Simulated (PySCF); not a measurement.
Input for PySCF:
```python
from pyscf import gto, scf, dft

mol = gto.M(
    atom='''
C    -0.11313790   -1.67318767    0.00936735
C     0.54855143   -0.55698381   -0.00507353
C    -0.07279738    0.71679934   -0.00231842
H     0.06167781   -2.72178733    0.01180423
H     1.64421931   -0.48441128   -0.02072222
N    -0.55451343    1.75520450   -0.00041920
''',
    basis='6-31g**',
    spin=1,
    verbose=4,
)

mf = dft.UKS(mol)
mf.xc = 'blyp'
mf.kernel()
mf.analyze()
```

Task: What does this run give for the number of basis functions, dipole moment, total energy?

Result: 
```yaml
number_of_basis_functions: 66
dipole_moment: 3.97 D
total_energy: -170.0809 Eh
```

These values belong to the state on which the SCF converged, which isn't shown to be the lowest.
